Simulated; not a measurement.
Isoelectronic series with 92 electrons, each ion in its NIST ground configuration. All-electron calculation, scalar-relativistic Kohn-Sham, BLYP, spin-polarised, spherical densities, point nucleus; open shells are filled with parallel spins first (spin-orbit coupling, left out, can overturn this in heavy ions). Program: a radial shooting solver on a logarithmic mesh with Libxc functionals. Total energies (hartree) and orbital eigenvalues (hartree) (* marks an orbital that is empty in some or all of the ions):

ion       configuration  E (hartree)   5f down*      5f up    6p down      6p up    6s down
U      [Rn] 5f3 6d1 7s2  -27980.3808   -0.07560   -0.13524   -0.81095   -0.86524   -1.71116
Bk5+           [Rn] 5f6  -32073.9362   -2.27932   -2.42316   -2.84683   -2.93602   -4.09499
No10+          [Rn] 5f6  -36565.6407   -6.51264   -6.69479   -6.37235   -6.46574   -8.24502
Bh15+          [Rn] 5f6  -41495.7965  -11.99693  -12.21065  -10.82038  -10.91944  -13.50907

5f down drops below 6p down between Bk5+ and No10+. 5f up drops below 6p up between Bk5+ and No10+.

Cost: 4 timed runs behind this took 0.37 to 0.39 s of wall time each, on one thread (processor not recorded).
